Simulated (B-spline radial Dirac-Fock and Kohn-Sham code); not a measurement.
## Am⁺: scattering cross sections and density moments

System: Am⁺, [Rn] 5f7 6d1 (an excited configuration).

The run's input, task.json:

```json
{"items": [{
  "Z": 95,
  "q": 1,
  "cfg": [[1, 0, 2], [2, 0, 2], [2, 1, 6], [3, 0, 2], [3, 1, 6], [3, 2, 10], [4, 0, 2], [4, 1, 6], [4, 2, 10], [4, 3, 14], [5, 0, 2], [5, 1, 6], [5, 2, 10], [5, 3, 7], [6, 0, 2], [6, 1, 6], [6, 2, 1]],
  "A": 243,
  "rrms": 5.9048,
  "do": ["scatter"],
  "s": [0.0, 0.1, 0.11, 0.13, 0.16, 0.18, 0.22, 0.25, 0.3, 0.35, 0.41, 0.48, 0.56, 0.66, 0.78, 0.91, 1.07, 1.26, 1.48, 1.73, 2.04, 2.39, 2.8],
  "pz": [0, 0.1, 0.14, 0.19, 0.26, 0.36, 0.5, 0.68, 0.94, 1.3, 1.8, 2.5, 3.4, 4.7, 6.4, 8.9, 12.0, 17.0, 23.0, 32.0, 44.0],
  "hv_scatter": [1000, 2000, 5000, 8047.8, 17479.3, 20000, 200000, 500000]
}]}
```

Run with: `python xray_run.py task.json out`

Calculated with an atomic code on a B-spline grid, using configuration-average Dirac-Fock orbitals.

* Sum of ⟨r⟩: 53.16 bohr
* Sum of ⟨r²⟩: 69.87 bohr²
* Sum of ⟨1/r⟩: 834.05 per bohr
* Langevin diamagnetic susceptibility: -55.3 × 10⁻⁶ cm³/mol
* Lamb shielding (α²/3)Σ⟨1/r⟩: 14800 ppm

Coherent scattering is the Thomson cross section weighted by f₀², without anomalous dispersion; incoherent scattering is Klein-Nishina weighted by S. The Lamb formula is the non-relativistic shielding expression. Electron correlation is left out.

```
hν (keV)  coherent (b)  incoherent (b)  incoherent per electron (b)
       1          5685           1.175                       0.0125
       2          5233           3.423                       0.0364
       5          3765           9.579                        0.102
  8.0478          2773           14.42                        0.153
 17.4793          1346           24.40                        0.260
      20          1150           26.16                        0.278
     200         32.68           34.91                        0.371
     500         6.104           26.36                        0.280
```

Incoherent scattering overtakes coherent scattering between 20 and 200 keV.
